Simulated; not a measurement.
The numbers below are computed, except where a source is named.
All-electron atom: Rf4+ in [Hg] 5f14 6p5 6f1 (not the ground configuration). Level of theory: Dirac Kohn-Sham, exchange-only LDA, spin-unpolarised, spherical densities, finite nucleus; open shells fill j = l - 1/2 first; Fermi nuclear charge, rms radius 5.95 fm (estimated from 0.836 A^(1/3) + 0.57 fm) (a radial shooting solver on a logarithmic mesh with Libxc functionals).

Normalised radial functions P(r) = r R(r) (large component), r in bohr:

```
   r/bohr * 6p1/2, o 6f5/2 (the largest magnitude, 1.07, reaches the edge; | marks zero, & curves that meet)
0.0006644                             &
 0.000915                             o*
  0.00126                             o*
 0.001735                             o*
  0.00239                             o*
 0.003291                             o *
 0.004532                             o *
 0.006241                             o  *
 0.008595                             o   *
  0.01184                             o    *
   0.0163                             o    *
  0.02245                             o    *
  0.03091                             o   *
  0.04257                             &
  0.05862                        *    |o
  0.08138                      *      |o
   0.1121                          *  | o
   0.1543                             |  o  *
   0.2125                             |  o      *
   0.2927                            *|o
   0.4031               *           o |
   0.5551                     *  o    |
   0.7644                        o    |            *
    1.053                           o |                          *
     1.45                             |   o                 *
    1.996                             |         &
    2.749                             |  *          o
    3.786                             *             o
    5.214                             *        o
    7.181                             *  o
    9.889                             &
```

6p1/2: eigenvalue -93.569 eV, 4 radial nodes at r = 0.0418, 0.126, 0.289, 0.634 bohr, <r> = 1.24 bohr, 90 % of the charge inside 1.77 bohr. 6f5/2: eigenvalue -17.946 eV, 2 radial nodes at r = 0.336, 1.19 bohr, <r> = 3.58 bohr, 90 % of the charge inside 5.21 bohr.

The calculation behind this needed 0.22 s (wall time) on one thread (processor not recorded).
